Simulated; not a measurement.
All-electron atom: the nobelium ion No3+ in [Rn] 5f13 (the NIST ground configuration). Method: scalar-relativistic Kohn-Sham, TASK exchange with Perdew-Wang LDA correlation, spin-unpolarised, spherical densities, finite nucleus; meta-GGA in the generalised Kohn-Sham scheme; Fermi nuclear charge, rms radius 5.9 fm (estimated from 0.836 A^(1/3) + 0.57 fm); computed with a radial shooting solver on a logarithmic mesh with Libxc functionals.

Unscreened Slater integrals over Kohn-Sham orbitals (cm^-1).

F0(5f,5f): 200200
F2(5f,5f): 99360
F4(5f,5f): 64994
F6(5f,5f): 47783
F0(5f,6p): 152170
F2(5f,6p): 64770
G2(5f,6p): 39289
G4(5f,6p): 29475
F0(5f,6s): 177200
G3(5f,6s): 52513
F0(5f,5d): 229420
F2(5f,5d): 111170
F4(5f,5d): 72513
G1(5f,5d): 134890
G3(5f,5d): 83609
G5(5f,5d): 59798
F0(6p,6p): 132640
F2(6p,6p): 72654
F0(6p,6s): 145280
G1(6p,6s): 88555
F0(6p,5d): 162210
F2(6p,5d): 52949
G1(6p,5d): 14855
G3(6p,5d): 14311
F0(6s,6s): 164600
F0(6s,5d): 194160
G2(6s,5d): 33262
F0(5d,5d): 275000
F2(5d,5d): 144940
F4(5d,5d): 98914

Derived for the open shells (J is the average intra-shell exchange parameter used in DFT+U). 5f: F4/F2 = 0.654, F6/F2 = 0.481, J = (286 F2 + 195 F4 + 250 F6)/6435 = 8242 cm^-1.

Timing: the calculation behind this took 0.17 s on one thread (processor not recorded).
